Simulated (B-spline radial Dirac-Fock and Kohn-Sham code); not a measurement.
## Cf³⁺: non-radiative channels of the 3p1/2 vacancy

System: the Cf³⁺ ion, configuration 1s2 2s2 2p6 3s2 3p6 3d10 4s2 4p6 4d10 4f14 5s2 5p6 5d10 5f8 6s2 6p6 7p1 (not the ground configuration).

The run's input, task.json:

```json
{"items": [{
  "Z": 98,
  "q": 3,
  "cfg": [[1, 0, 2], [2, 0, 2], [2, 1, 6], [3, 0, 2], [3, 1, 6], [3, 2, 10], [4, 0, 2], [4, 1, 6], [4, 2, 10], [4, 3, 14], [5, 0, 2], [5, 1, 6], [5, 2, 10], [5, 3, 8], [6, 0, 2], [6, 1, 6], [7, 1, 1]],
  "A": 251,
  "rrms": 5.8435,
  "do": ["binding", "quiet", "decay"],
  "holes": ["K", "L1", "L2", "L3", "M1", "M2", "M3", "M4", "M5", "N1", "N2", "N3", "N4", "N5", "N6", "N7"]
}]}
```

Launch: `python xray_run.py task.json out`

Calculated with an atomic code on a B-spline grid, using independent-particle rates on relativistic LDA orbitals of the hole state (multipoles up to L = 3, Coulomb Auger matrix elements, transition energies from Dirac-Fock). Kinetic energies are configuration averages from the vacuum level; the two-hole energies are estimated from single-hole states.

| transition | kinetic energy (eV) | width (meV) | share (%) |
| --- | --- | --- | --- |
| M2-M4N2 | 134.8 | 852 | 5.5 |
| M2-M3N5 | 195.4 | 322 | 2.1 |
| M2-M5N2 | 371.0 | 956 | 6.2 |
| M2-M4N3 | 473.3 | 471 | 3.0 |
| M2-M3N6 | 590.8 | 470 | 3.0 |
| M2-M3N7 | 608.4 | 366 | 2.4 |
| M2-M4N4 | 774.5 | 274 | 1.8 |
| M2-M4N5 | 833.7 | 507 | 3.3 |
| M2-M4N6 | 1233.0 | 2690 | 17.3 |
| M2-M4N7 | 1247.3 | 4260 | 27.5 |

Coster-Kronig rates are the weakest part of this model and often come out 1.5 to 2.5 times too large. The listed channels hold 72 % of the non-radiative rate. Summed by principal shells, of 15.5 eV in all: MMN 76.5 %, MMO 10.2 %, MNN 9.0 %, MNO 2.7 %, MMP 1.0 %, MNP 0.3 %.
